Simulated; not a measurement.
Reactions of `N=[C](N)[InH2]`.

Computed with an electronic-structure code on PBE0-D4/def2-TZVP structures; ΔE is electronic, products minus reactants. CCSD(T)/CBS is the MP2 limit (def2-TZVPP, def2-QZVPP) plus CCSD(T) − MP2 in def2-TZVPP, frozen cores. This one scheme is used for every species. DFT in def2-TZVPP. Elements past krypton have def2 core potentials. For As, Br, In, Se outer-core shells are correlated without core-valence functions, which leaves a few kJ/mol of doubt a bond. Scalar relativity is left out up to krypton. One conformer a species, not always the lowest.

| reaction | CCSD/CBS(def2) (kJ/mol) | r2SCAN-D4 (kJ/mol) |
| --- | --- | --- |
| `N=[C](N)[InH2]` + `C[SiH2]N` → `[CH3][InH2]` + `N=C(N)[SiH2]N` | 6 | 5 |
| `N=[C](N)[InH2]` + `N[SiH3]` → `[SiH3][InH2]` + `N=C(N)N` | 9 | -3 |
| `N=[C](N)[InH2]` + H₂Se → `N=C(N)[SeH]` + `[InH3]` | 17 | 3 |
| `N=[C](N)[InH2]` + `NC([SiH3])[AsH2]` → `N[CH]([AsH2])[InH2]` + `N=C(N)[SiH3]` | 17 | 14 |
| `N=[C](N)[InH2]` + HBr → `N=C(N)Br` + `[InH3]` | 40 | 26 |
| `N=[C](N)[InH2]` + `C[SiH2]N(C)C` → `C[N](C)[InH2]` + `C[SiH2]C(=N)N` | 17 | 16 |

(1) Give the CCSD(T)/CBS values in the same order. (Best estimate.)

Largest T1 diagnostic: 0.017, for `C[N](C)[InH2]`.

Answers

(1) Computed: 6, 11, 16, 15, 41, 14 kJ/mol.

Wall times of runs on species here: PBE0-D4/def2-TZVP vibrational analysis (15 runs), 3.5 s to 4.4 min each. They ran on 2 to 4 threads of various AMD EPYC and Arm Neoverse processors (where recorded), plus one NVIDIA H100 GPU for one of the runs. Some shared hosts and GPUs; development build.
